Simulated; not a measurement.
Reaction (atomization): `[F][Al]1[CH2][SiH2]1` → Al• + C• + F• + 4 H• + Si•

Gas-phase electronic energies from the program, PBE0-D4/def2-TZVP geometries. CBS: MP2 limit from def2 TZ/QZ plus the TZ coupled-cluster correction, frozen cores. This one scheme is used for every species, atoms too. Functionals use def2-TZVPP. Open shells (•) are unrestricted, without spin–orbit coupling. Spin–orbit coupling would lower the free atoms: a little for Al, C, F, Si.

```tsv
level	ΔE (kJ/mol)	difference from CCSD(T)/CBS
LDA (SPW92)	3036.3	346.2
PBE-D4	2708.7	18.6
revPBE-D4	2644.9	-45.2
PBE0-D4	2668.8	-21.3
PBE-QIDH	2663.3	-26.8
PBE0	2656.3	-33.8
CAM-B3LYP	2666.5	-23.6
HF/def2-TZVPP	1975.6	-714.5
SCS-MP2/def2-TZVPP	2641.6	-48.5
MP2/CBS(def2)	2736.6	46.5
CCSD(T)/CBS	2690.1	0
```

Largest T1 diagnostic among the species: 0.018.

The D4 term adds +24.1 kJ/mol with B3LYP and +12.5 kJ/mol with PBE0; it sums over pairs of atoms, weighted by their polarisabilities, and B3LYP, whose exchange is more repulsive, gets the larger term. At CCSD(T), def2-SVP lies −178.1 kJ/mol from the extrapolated value and def2-TZVPP −75.4 kJ/mol: correlation converges slowly with the basis, and small sets miss more of it in the bonded molecule than in its fragments.

B3LYP here is the variant with VWN-RPA as its local correlation; programs differ in this.

For atomizations the MP2-based limit and the directly extrapolated one differ by several kJ/mol either way, and by 10 to 25 for some Ge, Se and Sn compounds, so smaller differences from it don't rank the levels.

Wall-clock times of runs on species here (8 atoms): revPBE-D4/def2-TZVPP single point, 1.2 s; CCSD(T)/def2-SVP single point, 1.2 s; PBE-D4/def2-TZVPP single point, 1.5 s; PBE0-D4/def2-TZVP relaxation, 18 s; CCSD(T)/def2-TZVPP single point, 18 s; PBE0-D4/def2-TZVP vibrational analysis, 54 s. They ran on 2 threads of Intel Xeon 6975P-C. The hosts were shared, and the program was a development build.
